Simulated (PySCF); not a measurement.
# SMILES CCC(=O)OCOC=O, C₅H₈O₄

Molfile (atoms numbered from 1):
```
C5H8O4
     RDKit          3D

 17 16  0  0  0  0  0  0  0  0999 V2000
   -2.9579   -0.5512    0.0811 C   0  0  0  0  0  0  0  0  0  0  0  0
   -1.9209    0.5150   -0.2462 C   0  0  0  0  0  0  0  0  0  0  0  0
   -0.5770    0.1883    0.3470 C   0  0  0  0  0  0  0  0  0  0  0  0
   -0.3484   -0.6002    1.2158 O   0  0  0  0  0  0  0  0  0  0  0  0
    0.3906    0.9600   -0.2284 O   0  0  0  0  0  0  0  0  0  0  0  0
    1.6929    0.7664    0.2192 C   0  0  0  0  0  0  0  0  0  0  0  0
    2.2210   -0.4004   -0.4013 O   0  0  0  0  0  0  0  0  0  0  0  0
    3.4024   -0.8115    0.0335 C   0  0  0  0  0  0  0  0  0  0  0  0
    4.0715   -0.2785    0.8654 O   0  0  0  0  0  0  0  0  0  0  0  0
   -3.0332   -0.6847    1.1569 H   0  0  0  0  0  0  0  0  0  0  0  0
   -3.9304   -0.2631   -0.3087 H   0  0  0  0  0  0  0  0  0  0  0  0
   -2.6719   -1.5031   -0.3588 H   0  0  0  0  0  0  0  0  0  0  0  0
   -1.8018    0.6427   -1.3227 H   0  0  0  0  0  0  0  0  0  0  0  0
   -2.2238    1.4810    0.1661 H   0  0  0  0  0  0  0  0  0  0  0  0
    2.2737    1.6444   -0.0838 H   0  0  0  0  0  0  0  0  0  0  0  0
    1.7299    0.6377    1.3111 H   0  0  0  0  0  0  0  0  0  0  0  0
    3.6763   -1.7307   -0.5078 H   0  0  0  0  0  0  0  0  0  0  0  0
  1  2  1  0
  2  3  1  0
  3  4  2  0
  3  5  1  0
  5  6  1  0
  6  7  1  0
  7  8  1  0
  8  9  2  0
  1 10  1  0
  1 11  1  0
  1 12  1  0
  2 13  1  0
  2 14  1  0
  6 15  1  0
  6 16  1  0
  8 17  1  0
M  END
```

Method: PySCF, GIAO LDA/6-311G** magnetisability, rotational g tensor and spin-rotation constants, non-relativistic, gas phase. Geometry: GFN2-xTB.

Question: Give the nuclear spin-rotation constants along the inertial axes (H = +C I·J) beside the isotropic shieldings.

Answer: Rotational constants 5.2190, 0.7123, 0.6822 GHz. A star marks the isotopologue with that one atom substituted, in its own axes.
```csv
atom,isotope,Caa (kHz),Cbb (kHz),Ccc (kHz),mean (kHz),σ (ppm)
H10,1H,-0.549,-0.044,-0.020,-0.204,30.2
H11,1H,0.023,-0.073,-0.076,-0.042,30.7
H12,1H,-0.503,-0.053,-0.023,-0.193,30.6
H13,1H,-0.553,-0.044,-0.009,-0.202,28.9
H14,1H,-0.447,-0.051,-0.019,-0.172,29.0
H15,1H,-0.303,0.017,-0.068,-0.118,26.0
H16,1H,-0.420,-0.031,0.015,-0.145,24.5
H17,1H,-0.370,-0.032,0.018,-0.128,23.5
C1,13C*,0.670,0.086,0.088,0.282,177.4
C2,13C*,0.740,0.122,0.117,0.326,154.2
C3,13C*,2.668,0.261,0.194,1.041,5.2
O4,17O*,-2.651,-0.457,-0.053,-1.053,-103.6
O5,17O*,-1.438,-0.188,-0.116,-0.581,106.5
C6,13C*,1.272,0.184,0.163,0.540,96.8
O7,17O*,-0.902,-0.167,-0.252,-0.440,79.6
C8,13C*,2.157,0.234,0.225,0.872,23.5
O9,17O*,-2.893,-0.147,-0.345,-1.129,-121.6
```
For the geometry as given, no vibrational averaging.

Time and hardware: the PySCF run behind this (17 atoms in its input) needed 63 s of wall time on one thread of Arm Neoverse N1, with a peak memory of 0.74 GiB. The host was shared with other jobs, which can slow a run.
